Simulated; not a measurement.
C9H5F3O3W⁺, that is WCp(CF3)(CO)3 with one electron fewer. Total charge 1; doublet. Geometry PBE-D4/def2-SVP, that of the neutral singlet; atoms count from 1.

Cartesian coordinates in Å:
```
W -0.1796 -0.3680 -0.2850
C -0.1872 1.7792 -1.2267
C 1.1437 1.2406 -1.3594
C 1.6911 1.0890 -0.0423
C 0.7052 1.5329 0.8952
C -0.4535 1.9577 0.1712
H -0.8649 2.0381 -2.0490
H 1.6599 1.0170 -2.3007
H 2.6891 0.7099 0.2079
H 0.8117 1.5283 1.9859
H -1.3754 2.3554 0.6120
C -0.2595 -1.1396 1.8561
F -0.7435 -2.3948 2.0352
F -1.0278 -0.3216 2.6483
F 0.9881 -1.1296 2.4307
C 0.8970 -2.0600 -0.3199
O 1.5823 -2.9993 -0.3686
C -0.7123 -1.2238 -2.0171
O -1.0176 -1.7080 -3.0325
C -2.1055 -0.8491 0.0051
O -3.2413 -1.0542 0.1539
```

In the def2 sets W takes a core potential; there is no spin–orbit coupling.

Question: Estimate the Mulliken populations from the PBE0/def2-SVP orbitals of the program.

Answer: 
```csv
atom,charge (e),spin (α − β),d electrons
W1,0.04,0.82,4.95
C2,-0.05,-0.01,–
C3,-0.04,-0.01,–
C4,0.03,0.00,–
C5,0.01,0.00,–
C6,0.03,0.00,–
H7,0.13,0.00,–
H8,0.13,0.00,–
H9,0.13,0.00,–
H10,0.14,0.00,–
H11,0.13,0.00,–
C12,0.48,-0.02,–
F13,-0.16,0.01,–
F14,-0.18,0.00,–
F15,-0.18,0.00,–
C16,0.12,-0.03,–
O17,0.02,0.11,–
C18,0.10,-0.03,–
O19,0.00,0.07,–
C20,0.12,-0.03,–
O21,0.02,0.12,–
```
Mulliken values depend strongly on the basis.

Question: Where does the spin sit?

Answer: Summed by element: W 0.82, C -0.14, H 0.01, F 0.01, O 0.30, of 1 unpaired in all. Largest on single atoms: W1 0.82, O21 0.12, O17 0.11.

Question: And the Mayer bond orders between heavy atoms (over 0.3)?

Answer: W1–C2 0.41 (2.34 Å); W1–C3 0.41 (2.34 Å); W1–C4 0.40 (2.38 Å); W1–C5 0.37 (2.41 Å); W1–C6 0.40 (2.39 Å); W1–C12 0.71 (2.28 Å); W1–C16 0.78 (2.01 Å); W1–C18 0.82 (2.00 Å); W1–C20 0.78 (2.01 Å); C2–C3 1.10 (1.44 Å); C2–C6 1.12 (1.43 Å); C3–C4 1.12 (1.43 Å); C4–C5 1.13 (1.43 Å); C5–C6 1.14 (1.43 Å); C12–F13 1.02 (1.36 Å); C12–F14 1.01 (1.37 Å); C12–F15 1.01 (1.37 Å); C16–O17 2.44 (1.16 Å); C18–O19 2.41 (1.17 Å); C20–O21 2.44 (1.16 Å).
